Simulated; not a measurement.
Cl2Te, triplet, geometry from GFN2-xTB (a higher spin typed on purpose: for a closed-shell molecule this is an excited state) (core potentials on Te); the program with HF/def2-SV(P).

Starting point, a job that works:

The input:
Input:
```yaml
crystal:
  periodic: [false, false, false]
  atoms:
    - {symbol: Te, position_ang: [-0.06824556, -0.05189516, 0.73922318]}
    - {symbol: Cl, position_ang: [1.14915592, 1.35509134, -1.20072069]}
    - {symbol: Cl, position_ang: [-0.94040481, -1.19635319, -1.06043255]}
basis:
  gaussian:
    orbitals: def2-SV_P_.json
hamiltonian:
  xc: hf
magnetization: {spin_polarized: true, initial_magnetization: 2}
```
The basis file holds def2-SV(P) in the JSON format of the Basis Set Exchange.

It converges to -1185.67611 Eh.

Edit:
```diff
   xc: hf
-magnetization: {spin_polarized: true, initial_magnetization: 2}
```

What does the program do after this edit?

The magnetization block was left out for an open shell. The run ends without an error, but with the wrong result: -1185.68986 Eh against -1185.67611 Eh for the correct input (-8.63 kcal/mol). Signs: <S^2> 0.00 in place of 2.05.

Edit:
```diff
 crystal:
-  periodic: [false, false, false]
   atoms:
```

What does the program do after this edit?

periodic was left out. The program stops before any SCF cycle: `Error: YAML parse error: error: line 2 column 3: crystal: missing field 'lattice' (a structure is typed as 'lattice' and 'atoms', a molecule's as 'atoms' in Å alone, or read from a run's directory, 'checkpoint')`.

Edit:
```diff
   xc: hf
+total_charge: 1
 magnetization: {spin_polarized: true, initial_magnetization: 2}
```

What does the program do after this edit?

The charge was typed as 1. The program stops before any SCF cycle: `Error: a molecule whose nuclei and cores have a total charge of 58 cannot have a net charge of 1 together with 2 unpaired electrons`.
